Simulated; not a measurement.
The structure below was handed to an optimiser as a first guess. [disilylmethane]+ (intended: bonds 2 C–H, 2 C–Si, 6 H–Si), all coordinates scaled by 0.88.

```xyz
11

Si     1.2720     0.6393     0.0120
C      0.2032    -0.6411    -0.1137
Si    -1.4054    -0.2182     0.0627
H      2.4844     0.2202    -0.1366
H      1.0144     1.5094    -0.9032
H      1.1571     1.1864     1.1730
H      0.4271    -1.3011     0.5458
H      0.3230    -1.0659    -0.9657
H     -1.7327     0.6296    -0.8509
H     -1.5898     0.3065     1.2252
H     -2.1533    -1.2651    -0.0487
```
Charge +1, spin multiplicity 2.

Calculation: PBE0/def2-TZVP, unrestricted as run.

After 9 energy evaluations the energy has fallen by 139.0 kcal/mol and the intended bonds are there. The end point (C2v): first-order saddle, 122i cm⁻¹. The lowest imaginary mode moves mainly H4, H11, H9, H5, H10. The symmetry of the start probably held the run here.
Displaced along the imaginary mode, the structure relaxes by a further 0.58 kcal/mol and now the bonds are those of the previous point (now against before: another conformation, H–Si–C–Si torsions 42/84/158° against 64/180°). The end point (C2): minimum.

Final geometry:
```xyz
11

Si     1.2501     0.7834     0.1325
C      0.2884    -0.9101    -0.1614
Si    -1.4801    -0.0576    -0.0038
H      2.4707     0.2282    -0.5365
H      0.6131     1.8843    -0.6177
H      1.3564     1.0038     1.5836
H      0.5734    -1.6101     0.6248
H      0.3679    -1.3602    -1.1517
H     -1.8351     0.5066    -1.3157
H     -1.4981     0.9083     1.1130
H     -2.1067    -1.3766     0.3327
```

Another start of this set ends 18.6 kcal/mol lower at this level (the methyldisilane radical cation, [CH3SiH2–SiH3]+, held together by a long one-electron Si–Si bond of 2.67 Å, just beyond the distance cutoff for a bond; Cs). At the end point <S²> = 0.76. Bonds are judged by distance (1.2 times the sum of covalent radii, 1.32 for bridging hydrogen, 1.5 where pieces are held stiffly; atoms across a flat four-ring of two O, N, S or halogen bridges, and doubly bridged s-block atoms, are not joined).
